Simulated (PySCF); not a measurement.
The dipole of `[I][Cu]<-[c-]1[nH]cc[nH+]1` (Cu(IH)I) from its density and from atomic charges.

Coordinates (PBE0-D3(BJ)/def2-SVP, Å) and charges (e) from the PBE0/pcSseg-1 (pcSseg-2 on Cu, def2-TZVP on I) density (PySCF):

```tsv
atom	x	y	z	Mulliken	ESP-fitted
Cu1	0.021	-0.038	-2.515	+0.2039	+0.0091
C2	0.020	-0.021	-0.617	+0.2759	+0.0446
N3	-0.807	0.653	0.214	-0.4160	-0.1563
C4	-0.522	0.435	1.543	+0.0781	-0.1816
C5	0.535	-0.420	1.561	+0.0771	-0.1673
N6	0.836	-0.673	0.241	-0.4178	-0.1831
H7	-1.545	1.253	-0.131	+0.2213	+0.3215
H8	-1.081	0.890	2.355	+0.1345	+0.2110
H9	1.083	-0.857	2.391	+0.1343	+0.2083
H10	1.580	-1.279	-0.079	+0.2207	+0.3326
I11	-0.021	-0.028	-4.932	-0.5121	-0.4387
```

What dipole does each set of charges give (1 e·Å = 4.803 D), and what does the density give?

The full density gives (0.07, 0.05, 11.51) D, 11.51 D in size; dipole vectors point from the negative to the positive end.

```tsv
scheme	μx	μy	μz	size (D)	share of the full size (%)	angle to the full dipole (°)
Mulliken	0.07	0.05	11.94	11.94	104	0
ESP-fitted	0.07	0.05	11.63	11.63	101	0
```

Which set comes closest?

Length of the difference vector: ESP-fitted 0.11 D, Mulliken 0.42 D. Closest: ESP-fitted. 

With the origin at the mean of the coordinates, (0.009, -0.008, 0.003) Å, which are the largest single terms, by size, of the Mulliken dipole along the direction of the full one?

I11 +12.14, Cu1 -2.47, H9 +1.54, H8 +1.52, C2 -0.82 D; all 11 atoms together +11.94 D. The single terms depend on the origin, their sum doesn't.

Give the size of the full dipole in other units.

11.51 D = 4.530 au = 2.397 e·Å = 38.40 × 10⁻³⁰ C·m.

Isolated species at its PBE0-D3(BJ)/def2-SVP geometry, gas phase. Atoms past krypton carry effective core potentials; spin–orbit coupling is left out.

Timing: the PySCF run behind this (11 atoms in its input) took 59 s on one thread of Arm Neoverse V1, with a peak memory of 1.2 GiB. The host was shared with other jobs, which can slow a run.
